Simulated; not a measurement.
Born–Oppenheimer molecular dynamics of CH4OSSi (8 atoms, charge 0, multiplicity 1). It starts at the highest image of a converged band. Of that band: Neighbouring images differ by up to 1.6 eV, so the band resolves the path poorly. A vibrational analysis at the climbing image gives one clearly imaginary mode, 1206i cm⁻¹: a first-order saddle point.

Theory: RKS r2SCAN-D4/def2-SVP.

```
ensemble                      : NVE (velocity Verlet)
time step                     : 0.5 fs
steps asked                   : 200
starting velocities drawn for : 100 K
seed                          : 5551
```

Frames 0.5 fs apart, positions in Å.

Velocities at 80.0 fs (Å/ps):

```
O 5.42 3.51 0.27
C 4.02 0.34 -4.96
Si -7.61 -7.87 -3.29
S 2.55 2.48 3.71
H 9.80 21.77 -6.87
H -23.73 44.63 62.85
H 8.80 16.90 -45.07
H 2.17 -2.74 17.65
```

```xyz
8
Properties=species:S:1:pos:R:3 time_fs=80.0 energy_less_start_eV=-0.731 T=1042
O -1.613 0.472 -0.539
C -0.419 -0.024 -0.180
Si 1.074 0.743 0.483
S -0.356 -1.764 -0.132
H -1.484 1.425 -0.547
H 1.090 1.951 -0.473
H 1.968 -0.379 0.035
H -1.689 -2.033 -0.267
8
Properties=species:S:1:pos:R:3 time_fs=80.5 energy_less_start_eV=-0.729 T=1040
O -1.610 0.474 -0.539
C -0.417 -0.024 -0.182
Si 1.070 0.739 0.481
S -0.354 -1.763 -0.130
H -1.480 1.437 -0.551
H 1.078 1.973 -0.441
H 1.972 -0.370 0.012
H -1.688 -2.034 -0.258
8
Properties=species:S:1:pos:R:3 time_fs=81.0 energy_less_start_eV=-0.722 T=1030
O -1.607 0.476 -0.539
C -0.415 -0.024 -0.185
Si 1.067 0.735 0.480
S -0.353 -1.762 -0.128
H -1.476 1.449 -0.554
H 1.067 1.994 -0.409
H 1.978 -0.361 -0.011
H -1.686 -2.035 -0.248
8
Properties=species:S:1:pos:R:3 time_fs=81.5 energy_less_start_eV=-0.710 T=1015
O -1.604 0.477 -0.538
C -0.413 -0.024 -0.187
Si 1.063 0.731 0.478
S -0.352 -1.761 -0.126
H -1.473 1.460 -0.558
H 1.057 2.015 -0.376
H 1.984 -0.350 -0.033
H -1.684 -2.035 -0.239
8
Properties=species:S:1:pos:R:3 time_fs=82.0 energy_less_start_eV=-0.695 T=996
O -1.601 0.480 -0.538
C -0.412 -0.025 -0.190
Si 1.059 0.728 0.476
S -0.351 -1.760 -0.124
H -1.471 1.469 -0.562
H 1.048 2.034 -0.343
H 1.991 -0.339 -0.055
H -1.682 -2.035 -0.230
8
Properties=species:S:1:pos:R:3 time_fs=82.5 energy_less_start_eV=-0.681 T=978
O -1.598 0.482 -0.538
C -0.411 -0.025 -0.192
Si 1.056 0.724 0.475
S -0.350 -1.758 -0.123
H -1.469 1.476 -0.567
H 1.040 2.052 -0.309
H 1.998 -0.327 -0.077
H -1.679 -2.035 -0.220
8
Properties=species:S:1:pos:R:3 time_fs=83.0 energy_less_start_eV=-0.670 T=964
O -1.595 0.484 -0.538
C -0.410 -0.026 -0.195
Si 1.052 0.721 0.473
S -0.349 -1.758 -0.121
H -1.469 1.480 -0.571
H 1.032 2.070 -0.275
H 2.006 -0.314 -0.098
H -1.677 -2.034 -0.210
8
Properties=species:S:1:pos:R:3 time_fs=83.5 energy_less_start_eV=-0.662 T=954
O -1.592 0.487 -0.537
C -0.409 -0.027 -0.197
Si 1.048 0.717 0.471
S -0.348 -1.757 -0.119
H -1.469 1.480 -0.575
H 1.025 2.086 -0.241
H 2.013 -0.300 -0.119
H -1.674 -2.033 -0.200
8
Properties=species:S:1:pos:R:3 time_fs=84.0 energy_less_start_eV=-0.657 T=946
O -1.589 0.490 -0.537
C -0.408 -0.028 -0.200
Si 1.045 0.714 0.470
S -0.347 -1.756 -0.118
H -1.470 1.478 -0.579
H 1.018 2.101 -0.207
H 2.021 -0.284 -0.140
H -1.671 -2.031 -0.190
8
Properties=species:S:1:pos:R:3 time_fs=84.5 energy_less_start_eV=-0.651 T=938
O -1.585 0.493 -0.537
C -0.408 -0.030 -0.203
Si 1.042 0.711 0.468
S -0.346 -1.755 -0.116
H -1.472 1.472 -0.584
H 1.013 2.115 -0.172
H 2.030 -0.268 -0.160
H -1.669 -2.029 -0.180
8
Properties=species:S:1:pos:R:3 time_fs=85.0 energy_less_start_eV=-0.641 T=926
O -1.582 0.496 -0.537
C -0.408 -0.031 -0.205
Si 1.039 0.708 0.467
S -0.345 -1.754 -0.114
H -1.474 1.466 -0.588
H 1.007 2.128 -0.138
H 2.038 -0.250 -0.179
H -1.667 -2.027 -0.170
8
Properties=species:S:1:pos:R:3 time_fs=85.5 energy_less_start_eV=-0.626 T=906
O -1.579 0.499 -0.536
C -0.408 -0.032 -0.208
Si 1.036 0.705 0.465
S -0.344 -1.754 -0.113
H -1.476 1.459 -0.592
H 1.003 2.140 -0.103
H 2.046 -0.231 -0.198
H -1.665 -2.025 -0.160
```

Of the whole run (100 fs, mean temperature of the second half 694 K): The conserved energy stayed within 0.072 meV per atom of its start (net change 0.021 meV per atom), so the integration is sound. The kinetic energy rose, since the run started high on the potential surface and went downhill. A run of 0.1 ps of so small a system gives no equilibrium averages. The orbitals stay closed-shell, which can raise the energy where a bond breaks towards radicals; this wasn't checked here.

Run time: 4.6 min on 2 threads of Intel(R) Xeon(R) Platinum 8488C (Sapphire Rapids), on a shared host, peak memory 0.16 GiB.
